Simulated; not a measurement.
`[CH3][Al]([OH])[O][SiH3]` + `O[SiH](O)O[SiH2]F` → `[CH3][AlH][O][SiH3]` + `O[Si](O)(O)O[SiH2]F`  (redistribution)

Program: an electronic-structure code. Geometries: PBE0-D4/def2-TZVP. ΔE: electronic, gas phase. CCSD(T)/CBS adds triple-zeta CCSD(T) − MP2 to the extrapolated MP2 energy (def2 sets, frozen cores). Each species was taken in one conformer, which may not be the lowest.

```json
{"species": "`[CH3][Al]([OH])[O][SiH3]`", "CCSD(T)/CBS(def2) energy (Eh)": "-723.88229"}
{"species": "`O[SiH](O)O[SiH2]F`", "CCSD(T)/CBS(def2) energy (Eh)": "-906.76209"}
{"species": "`[CH3][AlH][O][SiH3]`", "CCSD(T)/CBS(def2) energy (Eh)": "-648.63113"}
{"species": "`O[Si](O)(O)O[SiH2]F`", "CCSD(T)/CBS(def2) energy (Eh)": "-982.00335"}
```

(1) Work out ΔE.

Largest T1 diagnostic among the species: 0.012.

Answers

(1) ΔE = (-648.63113) + (-982.00335) − (-723.88229) − (-906.76209) = 0.00990 Eh = +26.0 kJ/mol.

From r2SCAN to r2SCAN0 (25 % exact exchange), in def2-TZVPP and without D4, ΔE moves by −3.1 kJ/mol. At CCSD(T), def2-SVP lies +5.0 kJ/mol from the extrapolated value and def2-TZVPP −1.1 kJ/mol.

Wall times of runs on species here: PBE0-D4/def2-TZVP vibrational analysis (3 runs), 99 s to 3.6 min each. They ran on 2 to 4 threads of Intel Xeon at 2.6 GHz (where recorded). Some shared hosts; development build.
